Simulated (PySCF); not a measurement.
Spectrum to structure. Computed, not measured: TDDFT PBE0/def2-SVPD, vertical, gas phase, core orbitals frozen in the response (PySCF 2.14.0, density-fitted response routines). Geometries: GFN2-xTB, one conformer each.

| state | ν̃ (cm⁻¹) | f | main configurations (H = HOMO, L = LUMO) |
| --- | --- | --- | --- |
| S1 | 29550 | 0.0005 | H→L (98%) |
| S2 | 48330 | 0.0005 | H-1→L (98%) |
| S3 | 49140 | 0.036 | H→L+1 (52%), H-2→L (45%) |
| S4 | 50060 | 0.071 | H-2→L (50%), H→L+1 (36%) |
| S5 | 51800 | 0.033 | H→L+2 (90%) |
| S6 | 56090 | 0.0013 | H-1→L+1 (96%) |

Orbital energies (eV): HOMO-3 -10.50, HOMO-2 -8.69, HOMO-1 -8.48, HOMO -7.14, LUMO -1.41, LUMO+1 0.07, LUMO+2 0.45.

Question: Which candidate is it? All have the formula C5H7ClO.
A. `C1CCCOC=1Cl`
B. `C[C@@H]1C[C@@H]1C(=O)Cl`
C. `CC(C)(Cl)C=C=O`
D. `CC/C=C\C(=O)Cl`

Answer: C. Its S1, at 3.66 eV, is the lowest among the candidates; the nearest of the others has S1 at 4.31 eV. S1 is HOMO→LUMO (98%). Löwdin shares by element: HOMO carbon 57% or more, oxygen 20%, chlorine 15%; LUMO carbon 51% or more, oxygen 31%, hydrogen 6% or more. At the same level the other candidates give, for their lowest levels:
- `CC/C=C\C(=O)Cl`: 4.31 eV (f 0.000); 5.51 eV (f 0.005); 5.54 eV (f 0.375); 5.99 eV (f 0.010); 6.74 eV (f 0.000); T1 3.45 eV; HOMO -8.34, LUMO -2.24 eV
- `ClC1=CCCCO1`: 5.85 eV (f 0.011); 6.25 eV (f 0.040); 6.50 eV (f 0.119); 6.96 eV (f 0.045); 7.03 eV (f 0.009); T1 4.19 eV; HOMO -6.59, LUMO 0.34 eV
- `C[C@@H]1C[C@@H]1C(=O)Cl`: 5.18 eV (f 0.001); 6.16 eV (f 0.004); 6.70 eV (f 0.160); 6.91 eV (f 0.067); 7.06 eV (f 0.064); T1 4.68 eV; HOMO -8.43, LUMO -1.12 eV

Conformer computed: `[CH3:1][C:2]([CH3:3])([Cl:4])[CH:5]=[C:6]=[O:7]`: C1–C2–C5–C6 -19°.
Triplets come from the Tamm–Dancoff approximation.

Timing: 4 timed runs behind this (TDDFT PBE0/def2-SVPD; inputs of 14 atoms) needed 29 to 63 s of wall time each, on one thread of various Arm Neoverse and Intel Xeon processors. The hosts were shared with other jobs.
